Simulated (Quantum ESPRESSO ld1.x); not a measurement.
Bk IV, 94 electrons, occupied as [Rn] 5f8.

All-electron calculation, scalar-relativistic Kohn-Sham, exchange-only LDA, spin-polarised, spherical densities, point nucleus; open shells are filled with parallel spins first. Program: ld1.x of Quantum ESPRESSO 7.5.

Energy parts (eV):
part                  energy
total              -872127.9
kinetic            1053364.0
electron-nucleus  -2231458.2
Hartree             319399.6
exchange            -13433.3

Orbitals (lengths in bohr, moments of r in powers of bohr; r(max) is where P^2 peaks):
orbital  occ.  eigenvalue (eV)   <1/r>      <r>  r(max)
1s up       1          -132301   136.0  0.01258  0.0074
1s down     1          -132301   136.0  0.01258  0.0074
2s up       1         -25272.6   32.06  0.05278   0.044
2s down     1         -25272.6   32.06  0.05278   0.044
2p up       3         -20561.0   25.85  0.05001   0.039
2p down     3         -20561.0   25.85  0.05001   0.039
3s up       1         -6507.59   11.74   0.1364   0.126
3s down     1         -6506.82   11.74   0.1364   0.126
3p up       3         -5217.56   10.02   0.1420   0.130
3p down     3         -5216.76   10.02   0.1420   0.130
3d up       5         -4195.10   9.234   0.1295   0.107
3d down     5         -4194.45   9.235   0.1295   0.107
4s up       1         -1727.48   5.140   0.2937   0.281
4s down     1         -1726.91   5.139   0.2937   0.281
4p up       3         -1307.44   4.445   0.3191   0.302
4p down     3         -1306.91   4.445   0.3191   0.302
4d up       5         -918.790   4.014   0.3301   0.304
4d down     5         -918.200   4.014   0.3300   0.304
4f up       7         -518.091   3.676   0.3216   0.261
4f down     7         -517.270   3.677   0.3215   0.261
5s up       1         -414.614   2.361   0.6007   0.572
5s down     1         -411.990   2.368   0.5994   0.572
5p up       3         -281.292   2.014   0.6800   0.640
5p down     3         -277.998   2.021   0.6782   0.640
5d up       5         -150.506   1.686   0.7890   0.716
5d down     5         -146.659   1.692   0.7869   0.716
5f up       7         -31.9128   1.145    1.155   0.895
5f down     1         -28.1009   1.127    1.185   0.888
6s up       1         -82.6387   1.014    1.308    1.20
6s down     1         -79.0029   1.004    1.320    1.20
6p up       3         -50.4189  0.7997    1.617    1.45
6p down     3         -47.6911  0.7830    1.646    1.46
6d up       0         -22.8058  0.5334    2.360    2.01
6d down     0         -21.4646  0.5117    2.447    2.07
7s up       0         -23.0798  0.4191    3.021    2.79
7s down     0         -22.3075  0.4101    3.084    2.83

The highest occupied level is 5f down at -28.101 eV. Spin moment in Bohr magnetons: 6. For comparison, the ionisation energy in NIST's Atomic Spectra Database is 36.0 eV (semi-empirical). In exact Kohn-Sham theory the highest level is minus the ionisation energy, but local and semilocal functionals leave it too shallow, through self-interaction and a potential that decays too fast; potentials with the right tail come closer.

Beside tabulated values, note that scalar-relativistic runs lack spin-orbit coupling.

The calculation behind this took 1.2 s of wall time on one thread (processor not recorded).
